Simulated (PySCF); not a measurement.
**Dipole moment and polarisability of `F/C(=C/CCl)C(F)(F)F`**

C4H3ClF4.
SMILES with atom numbers: `[F:1]/[C:2](=[CH:3]/[CH2:4][Cl:5])[C:6]([F:7])([F:8])[F:9]` (hydrogens: H10 on C3; H11, H12 on C4)

Structure used (GFN2-xTB), in Å, numbered top down from 1:
```xyz
12
C4H3ClF4 angstrom
F     -1.2445    2.0298   -0.0484
C     -0.6147    0.8479    0.0059
C      0.7062    0.7765    0.0980
C      1.5022   -0.4741    0.1356
Cl     2.4841   -0.5499   -1.3686
C     -1.5722   -0.3261   -0.0191
F     -1.4395   -1.0935    1.0798
F     -2.8416    0.0574   -0.0810
F     -1.3456   -1.1379   -1.0637
H      1.2614    1.7044    0.1003
H      2.2088   -0.4584    0.9651
H      0.8965   -1.3767    0.1702
```

Level: CAM-B3LYP/def2-SVPD (PySCF), static field, nuclei fixed, core orbitals frozen in the response. The polarisability tensor in these axes (au):

```
x   83.87 -5.53 -6.53
y   -5.53 59.56  1.80
z   -6.53  1.80 57.38
```

Diagonalise the tensor; give its mean and Δα, where Δα² is half the sum of the squared differences of the eigenvalues.

Principal values 55.76, 58.41 and 86.63 au; mean 66.94 au = 9.92 Å³ = 11.04 × 10⁻⁴⁰ C²·m²/J; Δα = 29.63 au (44 % of the mean).

What is the dipole moment, and where does it point?

(1.28, 0.36, 1.53) D, 2.02 D in size, pointing from the negative to the positive side. Measured along this direction, the outermost atoms are F9 and F8 at the negative end and H11 at the positive end.

Rayleigh depolarisation ratio (linearly polarised light, static tensor)?

ρ = 3Δα²/(45ᾱ² + 4Δα²) = 2634.4/(201631 + 3512.6) = 0.0128.

Directions of the eigenvectors, and the extent of the frame along each?

Largest value along (0.95, -0.21, -0.23), where the nuclei span 5.48 Å; middle along (0.24, 0.96, 0.14), 3.52 Å; least along (0.19, -0.18, 0.96), 2.50 Å. The response follows the extents in order.

Estimate the molar refractivity from the static electronic polarisability.

Lorentz–Lorenz: R = (4π/3)N_A α = 2.5225 cm³/(mol·Å³) × 9.92 Å³ = 25.0 cm³/mol, in the limit of long wavelengths.

One conformer (not necessarily the lowest) at the GFN2-xTB geometry, without solvent, vibrations or thermal averaging.

The run behind these numbers computed excited states as well. Hardware: an x86-64 server with one thread, on a shared host. Cost: 69 s.
